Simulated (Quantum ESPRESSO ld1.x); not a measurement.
The numbers below are computed, except where a source is named.
Isoelectronic series with 33 electrons, each ion in its NIST ground configuration. Code: ld1.x of Quantum ESPRESSO 7.5. Model: Dirac Kohn-Sham, PBE, spin-unpolarised, spherical densities, point nucleus; open shells are shared between the two j in proportion to 2j + 1. Total energies (hartree) and mean radii <r> (bohr) (* marks an orbital that is empty in some or all of the ions):

ion        configuration  E (hartree)  4d5/2*  4d3/2*   4p3/2   4p1/2
U59+   [Ar] 3d10 4s2 4p3    -25214.33  0.2986  0.2920  0.3066  0.2823
Pu61+  [Ar] 3d10 4s2 4p3    -26557.43  0.2900  0.2833  0.2979  0.2729
Cm63+  [Ar] 3d10 4s2 4p3    -27950.48  0.2818  0.2750  0.2896  0.2640
Cf65+  [Ar] 3d10 4s2 4p3    -29395.86  0.2741  0.2672  0.2817  0.2555
Fm67+  [Ar] 3d10 4s2 4p3    -30896.23  0.2668  0.2598  0.2742  0.2473
No69+  [Ar] 3d10 4s2 4p3    -32454.61  0.2599  0.2527  0.2671  0.2395

Run times: 6 timed runs behind this took 0.69 to 0.73 s of wall time each (median 0.7 s), on one thread of Intel Xeon at 2.6 GHz. The hosts were shared with other jobs, which can slow a run.
